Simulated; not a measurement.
Program: an electronic-structure code. Geometries: PBE0-D4/def2-TZVP. ΔE: electronic, gas phase. CCSD(T)/CBS adds triple-zeta CCSD(T) − MP2 to the extrapolated MP2 energy (def2 sets, frozen cores). This one scheme is used for every species. Functionals use def2-TZVPP. B3LYP here is the variant with VWN-RPA as its local correlation; programs differ in this. def2 core potentials past Kr. For Sb outer-core shells are correlated without core-valence functions, which leaves a few kJ/mol of doubt a bond. Each species was taken in one conformer, which may not be the lowest.

Consider the redistribution: `[CH3][AlH][SiH2][SbH2]` + `CC[SiH2]F` → `[CH3][AlH][SiH2]F` + `CC[SiH2][SbH2]`.

Is it downhill or uphill in electronic energy at CCSD(T)/CBS, and by how much? (Best estimate.)

The calculation gave: Uphill: ΔE = +11.1 kcal/mol.

What do these levels give: r2SCAN-D4, PBE0-D4, B3LYP-D4, ωB97M-V, PBE, r2SCAN, B3LYP, HF/def2-TZVPP, MP2/def2-TZVPP, CCSD/def2-TZVPP, CCSD(T)/def2-TZVPP, CCSD/CBS(def2)? (Estimate.)

The program gave: r2SCAN-D4 12.5, PBE0-D4 11.7, B3LYP-D4 9.5, ωB97M-V 11.1, PBE 11.5, r2SCAN 12.4, B3LYP 8.4, HF/def2-TZVPP 4.7, MP2/def2-TZVPP 11.6, CCSD/def2-TZVPP 9.5, CCSD(T)/def2-TZVPP 10.8, CCSD/CBS(def2) 9.8 kcal/mol.

Largest T1 diagnostic among the species: 0.014.

In def2-TZVPP, CCSD(T) changes the Hartree–Fock value by +6.1 kcal/mol (the triples alone add +1.2 kcal/mol) and MP2 changes it by +6.8 kcal/mol. The D4 term adds +1.1 kcal/mol with B3LYP and +0.5 kcal/mol with PBE0; it sums over pairs of atoms, weighted by their polarisabilities, and B3LYP, whose exchange is more repulsive, gets the larger term.

Wall times of runs on species here (10 to 13 atoms): PBE0-D4/def2-TZVPP single point (4 runs), 2.5 to 4.4 s each on 2 to 4 threads; PBE0-D4/def2-TZVP vibrational analysis (3 runs), 1.7 to 3.7 min each on 2 to 4 threads, plus one NVIDIA H100 GPU for one of the runs. They ran on various AMD EPYC, Arm Neoverse and Intel Xeon processors. The hosts and some GPUs were shared, so the times are rough. The program was a development build.
